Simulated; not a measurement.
Several settings on one geometry of Cu(CO)I (CuCIO) (that of the charge 0 singlet, PBE0-D4/def2-SVP). The program on 4 threads of AMD EPYC 7B13 on a shared host; times are rough.

```xyz
4

Cu   -0.0064    0.0056   -0.5994
C     0.0041   -0.0036    1.2301
O     0.0120   -0.0098    2.3592
I    -0.0097    0.0078   -2.9899
```

Totals from different functionals, basis sets or treatments of relativity can't be compared as stabilities.

In the def2 sets I takes a core potential; there is no spin–orbit coupling.

The spins typed aren't always the lowest for that charge.

Give the basis size and estimate the energy, ⟨S²⟩, dipole and time of these runs.

```csv
run,method,charge,state,further keys
1,UKS ωB97/def2-TZVP,0,triplet,scf: {omitted_lower_state_checks: [starts]}; forces asked
2,RKS SVWN5/def2-TZVP,0,singlet,pseudopotentials: {relativity: none}; scf: {lower_state_search: off}
3,RKS PBEsol/def2-TZVP,0,singlet,scf: {omitted_lower_state_checks: [starts]}; forces asked
```


```tsv
run	functions	energy (Eh)	⟨S²⟩	dipole (D)	wall time
1	157	-2051.7040	2.01	5.72	2 min
2	157	-2047.6736	–	–	0.75 s
3	157	-2049.3145	–	3.68	1.4 s
```
